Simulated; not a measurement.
Pa XIII, 79 electrons, occupied as [Xe] 4f14 5d10 6s1.

Calculated with a radial shooting solver on a logarithmic mesh with Libxc functionals: scalar-relativistic Kohn-Sham, PBEsol, spin-polarised, spherical densities, finite nucleus; open shells are filled with parallel spins first (spin-orbit coupling, left out, can overturn this in heavy ions); Fermi nuclear charge, rms radius 5.6995 fm.

Energy parts (eV):
total: -738748.31
kinetic: 863901.31
electron-nucleus: -1851607.16
Hartree: 261192.64
exchange-correlation: -12235.10

Orbitals (lengths in bohr, moments of r in powers of bohr; r(90%) holds 90 % of the orbital's charge):
\begin{tabular}{lrrrr}
orbital & occ. & eigenvalue (eV) & <r^2> & r(90%) \\ \hline
1s up & 1 & -113034.4 & 0.0002703 & 0.0257 \\
1s down & 1 & -113034.3 & 0.0002703 & 0.0257 \\
2s up & 1 & -21196.33 & 0.004043 & 0.0910 \\
2s down & 1 & -21196.27 & 0.004043 & 0.0910 \\
2p up & 3 & -17720.07 & 0.003592 & 0.0885 \\
2p down & 3 & -17720.02 & 0.003592 & 0.0885 \\
3s up & 1 & -5466.071 & 0.02589 & 0.221 \\
3s down & 1 & -5466.015 & 0.02589 & 0.221 \\
3p up & 3 & -4497.688 & 0.02763 & 0.231 \\
3p down & 3 & -4497.632 & 0.02763 & 0.231 \\
3d up & 5 & -3639.840 & 0.02299 & 0.217 \\
3d down & 5 & -3639.788 & 0.02299 & 0.217 \\
4s up & 1 & -1515.203 & 0.1198 & 0.466 \\
4s down & 1 & -1515.118 & 0.1198 & 0.466 \\
4p up & 3 & -1198.300 & 0.1394 & 0.506 \\
4p down & 3 & -1198.206 & 0.1394 & 0.506 \\
4d up & 5 & -873.5657 & 0.1523 & 0.538 \\
4d down & 5 & -873.4614 & 0.1523 & 0.538 \\
4f up & 7 & -527.6689 & 0.1530 & 0.561 \\
4f down & 7 & -527.5625 & 0.1529 & 0.560 \\
5s up & 1 & -469.3657 & 0.5131 & 0.956 \\
5s down & 1 & -469.1520 & 0.5126 & 0.955 \\
5p up & 3 & -370.7219 & 0.6443 & 1.08 \\
5p down & 3 & -370.4206 & 0.6426 & 1.07 \\
5d up & 5 & -264.2760 & 0.8625 & 1.26 \\
5d down & 5 & -263.7129 & 0.8572 & 1.26 \\
6s up & 1 & -200.3230 & 1.963 & 1.85 \\
6s down & 0 & -198.6206 & 1.961 & 1.85 \\
\end{tabular}

The highest occupied level is 6s up at -200.32 eV. The spin density at the nucleus is 1780 e/bohr^3 (1s 5, 2s 2, 3s 1, 4s -0, 5s -3, 6s 1776). The electron density at the nucleus is 6.288e+06 e/bohr^3 (large components only). Summed over all electrons, <r^2> = 20.67 bohr^2, which gives a Langevin (diamagnetic) susceptibility term of -16.4 x 10^-6 cm^3/mol. For comparison, the ionisation energy in NIST's Atomic Spectra Database is 203 eV (theoretical). In exact Kohn-Sham theory the highest level is minus the ionisation energy, but local and semilocal functionals leave it too shallow, through self-interaction and a potential that decays too fast; potentials with the right tail come closer.

The run behind this took 0.27 s (wall time) on one thread (processor not recorded).
